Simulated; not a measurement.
Reactions of C₂H₈BGeN, SMILES `B[N]([GeH3])C=C`.

Gas-phase electronic energies from the program, PBE0-D4/def2-TZVP geometries. CBS: MP2 limit from def2 TZ/QZ plus the TZ coupled-cluster correction, frozen cores. Functionals use def2-TZVPP. For Ge outer-core shells are correlated without core-valence functions, which leaves a few kJ/mol of doubt a bond. Scalar relativity is left out up to krypton. Each species was taken in one conformer, which may not be the lowest.

| reaction | B2PLYP (eV) | ωB97M-V (eV) | HF/CBS(def2) (eV) | CCSD/CBS(def2) (eV) |
| --- | --- | --- | --- | --- |
| `B[N]([GeH3])C=C` + `N=C([SiH3])S` → `BSC(=N)[SiH3]` + `C=C[NH][GeH3]` | 0.50 | 0.50 | 0.49 | 0.54 |
| `B[N]([GeH3])C=C` + `[CH3][GeH3]` → `[BH2][GeH2][CH3]` + `C=C[NH][GeH3]` | 1.69 | 1.71 | 1.58 | 1.66 |
| `B[N]([GeH3])C=C` + `[SiH3]S` → `BS[SiH3]` + `C=C[NH][GeH3]` | 0.54 | 0.56 | 0.51 | 0.58 |
| `B[N]([GeH3])C=C` + `CNCF` → `BN(C)CF` + `C=C[NH][GeH3]` | 0.00 | 0.02 | -0.04 | 0.04 |
| `B[N]([GeH3])C=C` + `[CH3][Al]([OH])[F]` → `[CH3][Al]([F])[O][GeH3]` + `BNC=C` | -0.46 | -0.40 | -0.67 | -0.37 |
| `B[N]([GeH3])C=C` + `OC(F)(F)F` → `FC(F)(F)[O][GeH3]` + `BNC=C` | -0.44 | -0.41 | -0.58 | -0.36 |
| `B[N]([GeH3])C=C` + `CCO` → `C=COCC` + `B[NH][GeH3]` | -0.04 | -0.03 | -0.11 | 0.04 |
| `B[N]([GeH3])C=C` + `[NH2][GeH3]` → `C=C[NH][GeH3]` + `B[NH][GeH3]` | -0.06 | -0.04 | -0.14 | 0.00 |
| `B[N]([GeH3])C=C` + `C=C(N)O` → `C=C(N)[O][GeH3]` + `BNC=C` | -0.31 | -0.27 | -0.39 | -0.24 |
| `B[N]([GeH3])C=C` + `[GeH3][SiH2][GeH2][SiH2][GeH3]` → `[GeH3][SiH2][GeH2][SiH2][GeH2][GeH3]` + `BNC=C` | -0.44 | -0.46 | -0.34 | -0.43 |

Task: Give the CCSD(T)/CBS values in the same order. (An estimate is asked.)

Result: Computed: 0.54, 1.70, 0.59, 0.05, -0.34, -0.33, 0.05, 0.02, -0.22, -0.43 eV.

Largest T1 diagnostic: 0.015, for `BSC(=N)[SiH3]`.

Wall times of runs on species here (6 to 20 atoms): PBE0-D4/def2-TZVPP single point (23 runs), 1.3 to 9 s each on 2 to 6 threads, plus one NVIDIA H100 GPU for 3 of the runs; PBE0-D4/def2-TZVP vibrational analysis (16 runs), 28 s to 3.1 min each on 2 to 4 threads. They ran on various AMD EPYC, Arm Neoverse and Intel Xeon processors (where recorded). Some hosts and some GPUs were shared, so the times are rough. The program was a development build.
